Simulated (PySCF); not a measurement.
Isomers of C4H10N2SSi, mass 146.033 u with the commonest isotopes. Level of theory: PBE0/pcSseg-1 in PySCF (dipole) on a GFN2-xTB geometry, gas phase. One conformer each, none proved a minimum here; rigid rotors.

Question: Order these by rotational constant A, smallest first.
A. `[H]/[N:1]=[CH:2]/[C:3](=[N:4]\[H])[CH2:5][CH2:6][S:7][SiH3:8]` with N1–C2–C3–N4 174°, C2–C3–C5–C6 -178°, C3–C5–C6–S7 73°, C5–C6–S7–Si8 -90°
B. `[CH3:1][C@@H:2]([CH2:3][C:4]#[N:5])[NH:6][SiH2:7][SH:8]` with C1–C2–C3–C4 -65°, C1–C2–N6–Si7 92°, C2–N6–Si7–S8 179°, N6–Si7–S8–H -55°
C. `[H]/[N:4]=[C:3](\[N:2]=[CH2:1])[CH2:5][CH2:6][S:7][SiH3:8]` with C1–N2–C3–N4 87°, N2–C3–C5–C6 -176°, C3–C5–C6–S7 76°, C5–C6–S7–Si8 -88°

Answer: A (2633 MHz), C (2717 MHz), B (4150 MHz).

Question: Order these by out-of-plane moment Σ m c² = (Ia + Ib − Ic)/2, largest first.
A. `[H]/[N:4]=[C:3](\[N:2]=[CH2:1])[CH2:5][CH2:6][S:7][SiH3:8]` with C1–N2–C3–N4 87°, N2–C3–C5–C6 -176°, C3–C5–C6–S7 76°, C5–C6–S7–Si8 -88°
B. `[CH3:1][C@@H:2]([CH2:3][C:4]#[N:5])[NH:6][SiH2:7][SH:8]` with C1–C2–C3–C4 -65°, C1–C2–N6–Si7 92°, C2–N6–Si7–S8 179°, N6–Si7–S8–H -55°
C. `[H]/[N:1]=[CH:2]/[C:3](=[N:4]\[H])[CH2:5][CH2:6][S:7][SiH3:8]` with N1–C2–C3–N4 174°, C2–C3–C5–C6 -178°, C3–C5–C6–S7 73°, C5–C6–S7–Si8 -90°

Answer: B (39.39 u·Å²), C (35.76 u·Å²), A (29.05 u·Å²).

Question: Order these by dipole moment, largest first.
A. `[H]/[N:1]=[CH:2]/[C:3](=[N:4]\[H])[CH2:5][CH2:6][S:7][SiH3:8]` with N1–C2–C3–N4 174°, C2–C3–C5–C6 -178°, C3–C5–C6–S7 73°, C5–C6–S7–Si8 -90°
B. `[CH3:1][C@@H:2]([CH2:3][C:4]#[N:5])[NH:6][SiH2:7][SH:8]` with C1–C2–C3–C4 -65°, C1–C2–N6–Si7 92°, C2–N6–Si7–S8 179°, N6–Si7–S8–H -55°
C. `[H]/[N:4]=[C:3](\[N:2]=[CH2:1])[CH2:5][CH2:6][S:7][SiH3:8]` with C1–N2–C3–N4 87°, N2–C3–C5–C6 -176°, C3–C5–C6–S7 76°, C5–C6–S7–Si8 -88°

Answer: C (5.84 D), A (4.80 D), B (2.13 D).

```json
{"SMILES": "[H]/N=C(/CCS[SiH3])N=C", "point group": "C1", "Ia (u·Å²)": "185.99", "Ib (u·Å²)": "604.21", "Ic (u·Å²)": "732.10", "κ": "-0.86", "μa (D)": "5.60", "μb (D)": "0.02", "μc (D)": "1.64"}
{"SMILES": "C[C@@H](CC#N)N[SiH2]S", "point group": "C1", "Ia (u·Å²)": "121.77", "Ib (u·Å²)": "999.27", "Ic (u·Å²)": "1042.26", "κ": "-0.99", "μa (D)": "1.62", "μb (D)": "0.22", "μc (D)": "1.38"}
{"SMILES": "[H]/N=C(\\C=N\\[H])CCS[SiH3]", "point group": "C1", "Ia (u·Å²)": "191.93", "Ib (u·Å²)": "602.63", "Ic (u·Å²)": "723.05", "κ": "-0.86", "μa (D)": "4.17", "μb (D)": "2.27", "μc (D)": "0.72"}
```

Timing: 3 timed runs behind this (PBE0/pcSseg-1 NMR shielding; inputs of 18 atoms) took 34 to 66 s of wall time each, on one thread of Arm Neoverse N1 or Intel Xeon Platinum 8488C. The hosts were shared with other jobs, which can slow a run.
